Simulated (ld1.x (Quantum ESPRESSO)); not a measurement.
## Logarithmic derivatives: potassium (K), ultrasoft

* Element: potassium (K)
* Generator: ld1.x (Quantum ESPRESSO) 7.5
* Type: ultrasoft
* Functional: PBE
* Relativity: fully relativistic
* Frozen core: [Ne] 3s2
* Valence charge: 7
* Reference configuration: 3p6 3d0 4s0 4p1
* Partial waves: 4s (bound, empty): rcut 3.10, rcutus 4.00 bohr; 4s channel at 3.95 Ry: rcut 3.10, rcutus 4.00 bohr; 3p (bound): rcut 1.95, rcutus 2.60 bohr; 4p (bound): rcut 1.95, rcutus 2.60 bohr; 3d (bound, empty): rcut 3.20, rcutus 4.30 bohr; 3d channel at 0.6 Ry: rcut 3.20, rcutus 4.30 bohr
* Local potential: all-electron potential smoothed inside 3.35 bohr (lloc = -1)
* Core correction: a·sin(br)/r model core inside 1.50 bohr
* Augmentation charge: built from norm-conserving waves at rcut, not smoothed further

Open shells are filled in proportion to 2j + 1 (rel_dist='average').

The phase is arctan(r·u′/u) with u = r·R(r), unwrapped; energies in Ry, scanned from -3 to 5 Ry. A pole is an energy at which the radial function vanishes at the test radius. The pseudo phase is shifted by a multiple of π to meet the all-electron one at the reference energy, and phase errors are pseudo minus all-electron; the curves can meet again beyond the range given. Levels narrower than the energy grid can be missing from the lists of poles.

| channel | radius (bohr) | reference energy (Ry) | poles, all-electron | poles, pseudo | unbroken range about the reference energy with phases within 0.05 rad | phase error 1 Ry above the reference energy (rad) |
| --- | --- | --- | --- | --- | --- | --- |
| s | 4.65 | -0.22 | 0.26, 2.71 | 0.23, 2.83, 4.96 | not even at the reference energy | -0.011 |
| p1/2 | 4.65 | -0.10 | 0.67, 3.18 | -1.53, 0.89, 1.51 | not even at the reference energy | +0.075 |
| p3/2 | 4.65 | -0.10 | 0.67, 3.19 | -1.51, 0.78, 1.39 | not even at the reference energy | -0.111 |
| d3/2 | 4.65 | -0.03 | 0.17, 1.50, 3.94 | 0.20, 0.72, 4.85 | not even at the reference energy | -0.656 |
| d5/2 | 4.65 | -0.03 | 0.17, 1.50, 3.94 | 0.21, 0.72, 4.85 | not even at the reference energy | -0.656 |

A Bessel basis up to 400 Ry misses an occupied level by 0.13 Ry, so cutoffs and ghosts were not judged. The potential misses its own reference levels by up to 0.5 eV.

Phases in the p3/2 channel:

```tsv
E (Ry)	all-electron	pseudo
-3.00	1.442	4.583
-2.76	1.436	4.577
-2.52	1.429	4.570
-2.28	1.421	4.562
-2.04	1.411	4.552
-1.80	1.398	4.539
-1.56	1.373	4.503
-1.32	1.375	1.373
-1.08	1.346	1.346
-0.84	1.307	1.310
-0.60	1.244	1.252
-0.36	1.112	1.144
-0.12	0.670	0.860
0.12	-0.843	-0.231
0.36	-1.381	-1.183
0.60	-1.540	-1.446
0.84	-1.629	-1.633
1.08	-1.710	-4.551
1.32	-1.823	-4.695
1.56	-2.088	-4.750
1.80	-3.306	-4.794
2.04	-4.296	-4.841
2.28	-4.512	-4.902
2.52	-4.601	-5.003
2.76	-4.652	-5.231
3.00	-4.688	-6.049
3.24	-4.718	-7.204
3.48	-4.745	-7.533
3.72	-4.774	-7.654
3.96	-4.810	-7.718
4.20	-4.862	-7.758
4.44	-4.957	-7.786
4.68	-5.235	-7.807
4.92	-6.689	-7.824
```

The run behind this took 1.9 s of wall time on one thread (processor not recorded).
